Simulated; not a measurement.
# BFH7NSi2: structure from calculated spectroscopic constants

These gas-phase data were calculated for one isomer of BFH7NSi2 at PBE0-D3(BJ)/pcseg-1 (harmonic, unscaled wavenumbers; equilibrium rotational constants with average atomic masses):

```
rotational constants            : 3.919, 2.256, 1.482 GHz
all wavenumbers above 1500 cm⁻¹ : 2689, 2283, 2277, 2273, 2263, 2257, 2254
```

Candidates:

(1) `FBN[SiH2][SiH3]`, a singlet
(2) `BN([SiH3])[SiH2]F`, a singlet
(3) `FBN([SiH3])[SiH3]`, a singlet

Question: Assign the data to one candidate and say why.

Answer: Candidate (3). No mode falls between 3250 and 3800 cm⁻¹, where the N–H stretch of (1) would stand. 1 mode lies between 2350 and 2900 cm⁻¹, one for each B–H bond, while (2) has 2.

The same quantities for all candidates:

```tsv
	rotational constants (GHz)	wavenumbers above 1500 cm⁻¹	E above the lowest, PBE0-D3(BJ)/pcseg-1 (kcal/mol)
(1)	7.482, 1.107, 1.018	3577, 2691, 2269, 2249, 2242, 2234, 2227	5.4
(2)	4.581, 2.064, 1.636	2683, 2593, 2324, 2298, 2280, 2274, 2265	5.6
(3)	3.919, 2.256, 1.482	2689, 2283, 2277, 2273, 2263, 2257, 2254	0.0
```

Harmonic stretches to hydrogen usually lie a few per cent above observed fundamentals. Each candidate is one conformer. Programs: an electronic-structure code.

Run times: 6 timed runs behind this (inputs of 12 atoms) took 32 s to 2.7 min of wall time each (median 2.3 min), on 2 threads of Arm Neoverse V2. Launch command: `dft run input.yaml --threads 2 --pin off --max-ram 4350MiB --events-out events.jsonl --progress --plain --runs-dir runs`. The hosts were shared, and the program was a development build.
